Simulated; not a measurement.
Gas-phase electronic energies from the program, PBE0-D4/def2-TZVP geometries. CCSD(T)/CBS is the MP2 limit (def2-TZVPP, def2-QZVPP) plus CCSD(T) − MP2 in def2-TZVPP, frozen cores. This one scheme is used for every species. Functionals use def2-TZVPP. B3LYP here is the variant with VWN-RPA as its local correlation; programs differ in this. For Ga outer-core shells are correlated without core-valence functions, which leaves a few kJ/mol of doubt a bond. Scalar relativity is left out up to krypton. One conformer a species, not always the lowest.

Consider the formal exchange of groups at a Ga–N bond: `C=[N][GaH][CH3]` + `BC` → `B[CH2][GaH][CH3]` + `C=N`.

`C=[N][GaH][CH3]`:

```xyz
10

C     0.100   -1.032    2.133
N     0.326   -0.195    1.241
Ga    0.792    0.395   -0.412
C    -0.665    0.683   -1.689
H    -0.230   -0.725    3.139
H     0.211   -2.120    1.997
H     2.300    0.769   -0.569
H    -0.723    1.736   -1.973
H    -0.488    0.109   -2.602
H    -1.622    0.379   -1.265
```

`BC`:

Cartesian coordinates in Å:
```
B -0.049 -0.848 0.227
C 0.023 0.664 -0.097
H 0.938 -1.463 0.519
H -1.080 -1.451 0.129
H 0.849 1.202 0.371
H 0.231 0.682 -1.183
H -0.912 1.212 0.033
```

`B[CH2][GaH][CH3]`:

Cartesian coordinates in Å:
```
B -0.686 0.113 -1.730
C -1.369 0.565 -0.465
Ga 0.233 0.675 0.767
C 1.288 -0.931 1.161
H -0.434 -1.047 -1.910
H -0.289 0.911 -2.536
H -1.819 1.557 -0.427
H -1.959 -0.186 0.073
H 0.512 2.080 1.416
H 2.108 -0.996 0.438
H 0.689 -1.837 1.054
H 1.727 -0.902 2.159
```

`C=N`:

Cartesian coordinates in Å:
```
C -0.293 0.250 0.064
N 0.271 -0.871 0.190
H 0.119 1.100 -0.492
H -1.265 0.406 0.535
H 1.168 -0.885 -0.296
```

| level | ΔE (kJ/mol) | difference from CCSD(T)/CBS |
| --- | --- | --- |
| PBE-D4 | 3.2 | 2.2 |
| r2SCAN-D4 | 8.1 | 7.1 |
| PBE0-D4 | 1.5 | 0.5 |
| B3LYP-D4 | 9.8 | 8.8 |
| ωB97X-V | 6.7 | 5.7 |
| PBE0 | 3.4 | 2.4 |
| B3LYP | 13.3 | 12.3 |
| HF/def2-TZVPP | 18.6 | 17.6 |
| MP2/def2-TZVPP | 1.4 | 0.4 |
| SCS-MP2/def2-TZVPP | 5.0 | 4.0 |
| CCSD/def2-TZVPP | 2.7 | 1.7 |
| CCSD(T)/def2-TZVPP | 0.8 | -0.2 |
| MP2/def2-QZVPP | 1.8 | 0.8 |
| HF/CBS(def2) | 19.6 | 18.6 |
| MP2/CBS(def2) | 1.6 | 0.6 |
| CCSD/CBS(def2) | 2.9 | 1.9 |
| CCSD(T)/CBS | 1.0 | 0 |

Largest T1 diagnostic among the species: 0.015.

In def2-TZVPP, CCSD(T) changes the Hartree–Fock value by −17.7 kJ/mol (the triples alone add −1.8 kJ/mol) and MP2 changes it by −17.2 kJ/mol. The D4 term adds −3.5 kJ/mol with B3LYP and −1.9 kJ/mol with PBE0; it sums over pairs of atoms, weighted by their polarisabilities, and B3LYP, whose exchange is more repulsive, gets the larger term.

CCSD(T)/CBS has its own doubt, a few kJ/mol and more with outer-core shells, so smaller differences from it don't rank the levels.

Wall times of runs on species here (5 to 12 atoms): PBE-D4/def2-TZVPP single point (4 runs), 1.2 to 2.6 s each on 2 to 4 threads; B3LYP-D4/def2-TZVPP single point (4 runs), 0.95 to 4.6 s each on 2 to 4 threads; wB97X-V/def2-TZVPP single point (4 runs), 3 to 8 s each on 2 to 4 threads; CCSD(T)/def2-QZVPP single point (2 runs), 6.5 to 21 s each on 2 threads, plus one NVIDIA H100 GPU for one of the runs; MP2/def2-QZVPP single point (2 runs), 23 to 24 s each on 4 threads; CCSD(T)/def2-TZVPP single point (4 runs), 2.5 s to 2.6 min each on 2 to 4 threads. The processor was Arm Neoverse V1 (where recorded). Some hosts and some GPUs were shared with other jobs. The program was a development build.
